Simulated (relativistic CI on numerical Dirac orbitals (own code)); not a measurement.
# Radial parameters of At83+

Calculated at this level of theory: Dirac-Coulomb-Breit CI, KLI orbitals optimised for each configuration, a model potential for QED, unscaled Slater integrals (own radial code, finite nucleus).

Slater integrals F^k, G^k are unscaled and averaged over j, outside the closed core (none); ζ comes from projecting the Hamiltonian with its Breit term on Σ l·s of the shell.

- 1s 2s: G^0(1s,2s) = 626280 cm⁻¹; <r>(1s) = 0.01515, <r^2>(1s) = 0.0003187, <r>(2s) = 0.06038, <r^2>(2s) = 0.004366 (bohr units).
- 1s 2p: G^1(1s,2p) = 882340, ζ(2p) = 1.6088e+07 cm⁻¹; <r>(1s) = 0.01514, <r^2>(1s) = 0.0003187, <r>(2p) = 0.0543, <r^2>(2p) = 0.003616 (bohr units).
- 1s 3s: G^0(1s,3s) = 160990 cm⁻¹; <r>(1s) = 0.01514, <r^2>(1s) = 0.0003183, <r>(3s) = 0.1418, <r^2>(3s) = 0.0231 (bohr units).

Averages of the first 10 configurations, taken without configuration mixing, which lowers the lowest level and can move excited configurations by several eV; other configurations of the list can lie among them:

| Configuration | Parity | States | Average energy above the lowest level (eV) |
| --- | --- | --- | --- |
| 1s2 | even | 1 | 1 |
| 1s 2s | even | 4 | 80221 |
| 1s 2p | odd | 12 | 82321 |
| 1s 3s | even | 4 | 95981 |
| 1s 3p | odd | 12 | 96603 |
| 1s 3d | even | 20 | 97049 |
| 1s 4s | even | 4 | 101353 |
| 1s 4p | odd | 12 | 101613 |
| 1s 4d | even | 20 | 101800 |
| 1s 4f | odd | 28 | 101869 |

Run time: a run of the calculation behind this took 1.4 s on one thread (processor not recorded).
